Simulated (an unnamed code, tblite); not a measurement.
Forces on mer-MnBr3(py)3 (C15H15Br3MnN3) at its r2SCAN-D4/def2-SVP geometry. Total charge 0; quintet.

The xTB rows come from tblite. Single mean-field runs in def2-TZVP are fitted with def2-universal-jkfit.

GFN1-xTB (tblite), largest force 0.95 eV/Å:

```xyz
37
positions Å, forces eV/Å
Br    1.933   -1.756   -0.522   -0.333    0.299    0.189
Br   -1.223    0.863    2.208    0.272   -0.220   -0.349
Br    1.232   -1.548    2.914   -0.120    0.151   -0.284
C    -1.694    0.595   -1.070    0.264    0.098   -0.145
C    -2.221    1.191   -2.214    0.231   -0.057    0.157
C    -1.346    1.690   -3.180    0.017   -0.020    0.038
C     0.028    1.564   -2.967   -0.067   -0.152    0.233
C     0.476    0.933   -1.807   -0.315   -0.033    0.027
C    -1.389   -2.746   -0.594   -0.022   -0.050    0.162
C    -2.283   -3.802   -0.773    0.099    0.144    0.231
C    -3.050   -4.221    0.317    0.043    0.053    0.001
C    -2.892   -3.566    1.540    0.200    0.139   -0.141
C    -1.979   -2.514    1.627    0.008   -0.089   -0.216
C     1.550    2.544    0.975    0.125   -0.082    0.084
C     2.446    3.597    1.159    0.015   -0.285    0.038
C     3.785    3.297    1.419   -0.048   -0.047   -0.013
C     4.173    1.957    1.484   -0.276   -0.044   -0.037
C     3.210    0.968    1.280   -0.104    0.209   -0.010
Mn    0.391   -0.491    0.926    0.128   -0.161    0.301
N    -0.370    0.464   -0.875   -0.059    0.076   -0.133
N    -1.244   -2.112    0.579   -0.700   -0.622   -0.136
N     1.925    1.257    1.029    0.640    0.696   -0.002
H    -2.335    0.224   -0.266    0.164    0.115   -0.275
H    -3.305    1.264   -2.332    0.334   -0.003    0.002
H    -1.728    2.172   -4.084    0.117   -0.147    0.277
H     0.755    1.938   -3.691   -0.249   -0.102    0.196
H     1.539    0.773   -1.612   -0.319    0.079   -0.091
H    -0.742   -2.401   -1.408   -0.236   -0.115    0.241
H    -2.365   -4.288   -1.749    0.005    0.148    0.325
H    -3.756   -5.050    0.215    0.208    0.261    0.030
H    -3.465   -3.862    2.422    0.163    0.073   -0.296
H    -1.819   -1.965    2.561   -0.102   -0.190   -0.299
H     0.484    2.726    0.800    0.353   -0.031    0.035
H     2.093    4.630    1.106    0.139   -0.329    0.015
H     4.515    4.097    1.576   -0.220   -0.246   -0.058
H     5.208    1.673    1.691   -0.317    0.120   -0.067
H     3.462   -0.098    1.318   -0.037    0.366   -0.031
```

GFN2-xTB (tblite), largest force 1.05 eV/Å:

```
Br -0.191 0.091 0.235
Br 0.254 -0.169 -0.100
Br -0.188 0.238 -0.447
C 0.287 0.125 -0.227
C 0.083 -0.021 0.086
C 0.022 -0.027 0.050
C -0.007 -0.076 0.095
C -0.387 0.004 -0.009
C -0.160 -0.129 0.233
C 0.078 0.076 0.104
C 0.071 0.089 0.028
C 0.087 0.054 -0.049
C -0.021 -0.151 -0.293
C 0.294 -0.043 0.087
C -0.021 -0.145 0.028
C -0.064 -0.097 -0.013
C -0.111 -0.023 -0.007
C -0.108 0.312 -0.010
Mn 0.208 -0.261 0.488
N -0.113 0.144 -0.261
N -0.720 -0.740 -0.168
N 0.673 0.797 0.060
H 0.120 0.138 -0.390
H 0.480 -0.021 0.039
H 0.170 -0.213 0.401
H -0.334 -0.163 0.307
H -0.360 0.163 -0.176
H -0.330 -0.172 0.258
H 0.034 0.218 0.447
H 0.307 0.369 0.043
H 0.257 0.128 -0.404
H -0.152 -0.283 -0.320
H 0.451 0.020 0.028
H 0.166 -0.469 0.025
H -0.321 -0.351 -0.074
H -0.467 0.136 -0.093
H 0.016 0.453 0.000
```

PBE-D4/def2-TZVP (unnamed code), largest force 0.18 eV/Å:

```
Br -0.043 0.031 0.031
Br 0.044 -0.030 -0.045
Br -0.026 0.034 -0.062
C -0.179 0.020 -0.022
C 0.019 -0.004 0.006
C -0.003 0.004 -0.008
C -0.011 -0.010 0.017
C 0.116 0.062 -0.127
C -0.019 -0.084 -0.141
C -0.006 -0.004 0.007
C -0.004 -0.007 -0.004
C -0.001 -0.003 -0.002
C -0.099 -0.060 0.131
C -0.042 0.158 -0.002
C 0.011 0.001 0.002
C 0.003 0.008 0.002
C 0.001 0.004 0.000
C 0.168 -0.029 0.034
Mn 0.008 -0.010 0.011
N 0.057 -0.069 0.142
N 0.040 0.040 0.005
N -0.042 -0.038 -0.002
H 0.084 0.047 -0.095
H 0.089 -0.005 0.011
H 0.033 -0.041 0.078
H -0.058 -0.032 0.059
H -0.134 0.015 -0.021
H -0.068 -0.044 0.098
H 0.007 0.045 0.089
H 0.062 0.073 0.011
H 0.048 0.023 -0.074
H -0.020 -0.064 -0.122
H 0.121 -0.023 0.029
H 0.032 -0.094 0.004
H -0.063 -0.071 -0.013
H -0.086 0.025 -0.016
H -0.036 0.134 -0.010
```

Wall-clock times with 37 atoms in the input: PBE-D4/def2-TZVP single point in the unnamed code, 9.5 s on one NVIDIA H100 GPU, with 2 threads of AMD EPYC 7R13. Each time covers all that its run computed. The hosts and some GPUs were shared, and the unnamed code was a development build.
